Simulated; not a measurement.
Consider the substitution at a C–C bond: `BCCBC` + H₂S → `CBCS` + `BC`.

Isolated molecules relaxed with PBE0-D4/def2-TZVP; ΔE leaves out vibrations. CCSD(T)/CBS adds triple-zeta CCSD(T) − MP2 to the extrapolated MP2 energy (def2 sets, frozen cores). This one scheme is used for every species. DFT in def2-TZVPP. B3LYP here is the variant with VWN-RPA as its local correlation; programs differ in this. HSE06 is defined as in plane-wave codes. One conformer a species, not always the lowest. Close contacts that the SMILES don't draw, and that count in the energies: S···B 2.15 Å in `CBCS`.

(1) Is it downhill or uphill in electronic energy at CCSD(T)/CBS, and by how much? (Estimate.)

(2) What do these levels give: B3LYP-D4, r2SCANh-D4, HSE06-D4, B2PLYP, PBE-QIDH, r2SCAN, PBE0, RPA@PBE/def2-TZVPP, MP2/def2-SVP, CCSD(T)/def2-TZVPP, MP2/def2-QZVPP, CCSD/CBS(def2)? (An estimate is asked.)

Largest T1 diagnostic among the species: 0.011.

Answers

(1) The program gave: Downhill: ΔE = -20.4 kJ/mol.

(2) Computed: B3LYP-D4 -21.0, r2SCANh-D4 -27.0, HSE06-D4 -28.8, B2PLYP -22.1, PBE-QIDH -26.5, r2SCAN -28.5, PBE0 -28.7, RPA@PBE/def2-TZVPP -21.3, MP2/def2-SVP -19.3, CCSD(T)/def2-TZVPP -20.3, MP2/def2-QZVPP -26.7, CCSD/CBS(def2) -15.0 kJ/mol.

From BLYP to BHLYP (50 % exact exchange), in def2-TZVPP and without D4, ΔE moves by +10.1 kJ/mol. At CCSD(T), def2-SVP lies +4.6 kJ/mol from the extrapolated value and def2-TZVPP +0.1 kJ/mol. In def2-TZVPP, CCSD(T) changes the Hartree–Fock value by −21.0 kJ/mol (the triples alone add −5.4 kJ/mol) and MP2 changes it by −27.6 kJ/mol.

Wall-clock times of runs on species here (3 to 15 atoms): PBE0-D4/def2-TZVPP single point (4 runs), 0.25 to 6.5 s each; B3LYP-D4/def2-TZVPP single point (4 runs), 0.25 to 10 s each; PBE0-D4/def2-TZVP relaxation (4 runs), 0.6 s to 1.8 min each; CCSD(T)/def2-TZVPP single point (4 runs), 0.3 s to 14 min each. They ran on 2 to 4 threads of Arm Neoverse V1 (where recorded). Some hosts were shared, so the times are rough. The program was a development build.
